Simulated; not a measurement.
Reaction (ligand exchange at the Si–O bond): `CO[SiH2]Br` + HCl → `Cl[SiH2]Br` + CH₃OH

Computed with an electronic-structure code on PBE0-D4/def2-TZVP structures; ΔE is electronic, products minus reactants. CCSD(T)/CBS is the MP2 limit (def2-TZVPP, def2-QZVPP) plus CCSD(T) − MP2 in def2-TZVPP, frozen cores. This one scheme is used for every species. DFT in def2-TZVPP. For Br outer-core shells are correlated without core-valence functions, which leaves a few kJ/mol of doubt a bond. Scalar relativity is left out up to krypton. One conformer a species, not always the lowest.

`CO[SiH2]Br`:

Cartesian coordinates in Å:
```
C -0.103 -1.383 -0.048
O 0.736 -0.265 -0.253
Si 0.332 1.268 0.106
Br -1.435 1.926 -1.078
H -0.479 -1.418 0.980
H 0.483 -2.283 -0.238
H -0.954 -1.362 -0.735
H -0.062 1.405 1.528
H 1.483 2.112 -0.261
```

HCl:

Cartesian coordinates in Å:
```
Cl 0.163 0.407 -0.465
H -0.163 -0.407 0.465
```

`Cl[SiH2]Br`:

Z-matrix (Å, degrees):
```
Si
Cl 1 2.041
Br 1 2.206 2 110.4
H 1 1.476 2 108.5 3 -118.6
H 1 1.476 2 108.5 3 118.6
```

CH₃OH:

Z-matrix (Å, degrees):
```
C
O 1 1.409
H 1 1.097 2 112.4
H 1 1.090 2 107.0 3 -118.5
H 1 1.097 2 112.4 3 123.0
H 2 0.959 1 108.5 3 -61.6
```

```json
{"level": "B97M-V", "ΔE (kcal/mol)": "2.3"}
{"level": "revPBE", "ΔE (kcal/mol)": "-0.8"}
{"level": "CAM-B3LYP", "ΔE (kcal/mol)": "3.3"}
{"level": "CCSD/def2-TZVPP", "ΔE (kcal/mol)": "3.4"}
```

Task: What does CCSD(T)/CBS give? (An estimate is asked.)

Result: the program gave: +2.4 kcal/mol. The listed levels differ from it by -0.1, -3.2, 0.9, 1.0 kcal/mol.

Largest T1 diagnostic among the species: 0.009.

The D4 term adds +0.8 kcal/mol with B3LYP and +0.5 kcal/mol with PBE0; it sums over pairs of atoms, weighted by their polarisabilities, and B3LYP, whose exchange is more repulsive, gets the larger term. From BLYP to BHLYP (50 % exact exchange), in def2-TZVPP and without D4, ΔE moves by +0.9 kcal/mol.

B3LYP here is the variant with VWN-RPA as its local correlation; programs differ in this.

CCSD(T)/CBS has its own doubt, a few kJ/mol and more with outer-core shells, so smaller differences from it don't rank the levels.

Wall-clock times of runs on species here (2 to 9 atoms): PBE0-D4/def2-TZVPP single point (4 runs), 0.2 to 2.5 s each on 2 to 4 threads; B97M-V/def2-TZVPP single point (4 runs), 0.7 to 5.5 s each on 2 to 4 threads; CCSD(T)/def2-TZVPP single point (4 runs), 0.25 to 62 s each on 2 to 4 threads; MP2/def2-QZVPP single point (2 runs), 11 to 13 s each on 2 to 4 threads; PBE0-D4/def2-TZVP vibrational analysis (4 runs), 1.5 to 90 s each on 2 to 4 threads; CCSD(T)/def2-QZVPP single point (2 runs), 0.95 to 87 s each on 2 threads. The processor was Intel Xeon Platinum 8488C (where recorded). Some hosts were shared, and the program was a development build.
